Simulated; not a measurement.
Values are calculated unless marked as measured or tabulated.
All-electron atom: Cm2+ in [Rn] 5f8 (the NIST ground configuration). Code: a radial shooting solver on a logarithmic mesh with Libxc functionals. Model: Dirac Kohn-Sham, PBEsol, spin-unpolarised, spherical densities, point nucleus; open shells are shared between the two j in proportion to 2j + 1. Some entries of the table are withheld. Estimate them.

orbital,occ.,eigenvalue (eV),<1/r> (bohr^-1)
1s1/2,2,-128611.6,133.3
2s1/2,2,-24423.99,34.00
2p1/2,2,-23575.16,33.85
2p3/2,4,-18832.91,23.94
3s1/2,2,-6257.604,12.29
3p1/2,2,-5873.390,12.17
3p3/2,4,-4768.371,9.544
3d3/2,4,-4173.538,9.450
3d5/2,6,-3955.132,8.945
4s1/2,2,-1642.468,5.271
4p1/2,2,-1467.580,5.152
4p3/2,4,-1173.211,4.249
4d3/2,4,-899.0046,(1)
4d5/2,6,-845.7375,(2)
4f5/2,6,-484.5420,3.647
4f7/2,8,-470.1598,3.580
5s1/2,2,-381.0671,2.370
5p1/2,2,(3),2.255
5p3/2,4,(4),1.913
5d3/2,4,-135.9087,1.692
5d5/2,6,-125.0041,1.623
6s1/2,2,-66.2882,0.9867
6p1/2,2,-45.9531,0.8712
6p3/2,4,-34.4980,0.7257
5f5/2,3.42857,-17.4494,(5)
5f7/2,4.57143,-16.1314,(6)

Answer. 
(1) 4d3/2 <1/r> (bohr^-1): 4.074
(2) 4d5/2 <1/r> (bohr^-1): 3.897
(3) 5p1/2 eigenvalue (eV): -311.0513
(4) 5p3/2 eigenvalue (eV): -237.6657
(5) 5f5/2 <1/r> (bohr^-1): 1.077
(6) 5f7/2 <1/r> (bohr^-1): 1.043

The calculation behind this took 0.29 s of wall time on one thread (processor not recorded).
